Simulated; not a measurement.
Reactions of FH5OSi2 (`F[SiH2]O[SiH3]`).

Gas-phase electronic energies from the program, PBE0-D4/def2-TZVP geometries. CCSD(T)/CBS is the MP2 limit (def2-TZVPP, def2-QZVPP) plus CCSD(T) − MP2 in def2-TZVPP, frozen cores. This one scheme is used for every species. Open shells (•) are unrestricted, without spin–orbit coupling. One conformer a species, not always the lowest.

Task: Order these by ΔE at CCSD(T)/CBS, lowest first. (Best estimate.)
A. `F[SiH2]O[SiH3]` + `CCCNC` → `C[SiH2]O[SiH2]F` + `CCNC`
B. `F[SiH2]O[SiH3]` + `BCBCC` → `BCB[SiH2]F` + `CCO[SiH3]`
C. `F[SiH2]O[SiH3]` + `B[SiH2]C[SiH3]` → `[SiH3]O[SiH2][SiH3]` + `B[SiH2]CF`
D. `F[SiH2]O[SiH3]` + `SC1CO1` → `[SiH3]SC1CO1` + `O[SiH2]F`
E. `F[SiH2]O[SiH3]` + `F[C](F)F`• → `F[SiH2]O[SiH2]`• + `FC(F)F`
F. `F[SiH2]O[SiH3]` + `O[Si]O` → `O[Si]O[SiH3]` + `O[SiH2]F`
G. `F[SiH2]O[SiH3]` + `OB(S)Cl` → `[SiH3]OB(S)Cl` + `O[SiH2]F`
H. `F[SiH2]O[SiH3]` + `SS` → `F[SiH2]SS` + `O[SiH3]`

Result: E (-15.3 kcal/mol), A (-12.8 kcal/mol), F (+1.5 kcal/mol), G (+4.5 kcal/mol), D (+10.6 kcal/mol), H (+16.0 kcal/mol), B (+56.5 kcal/mol), C (+67.4 kcal/mol).

Largest T1 diagnostic: 0.015, for `O[Si]O`.

Wall-clock times of runs on species here (4 to 16 atoms): PBE0-D4/def2-TZVPP single point (23 runs), 0.6 to 6 s each; PBE0-D4/def2-TZVP vibrational analysis (20 runs), 11 s to 4.7 min each. They ran on 2 to 4 threads of various AMD EPYC, Arm Neoverse and Intel Xeon processors (where recorded). Some hosts were shared, so the times are rough. The program was a development build.
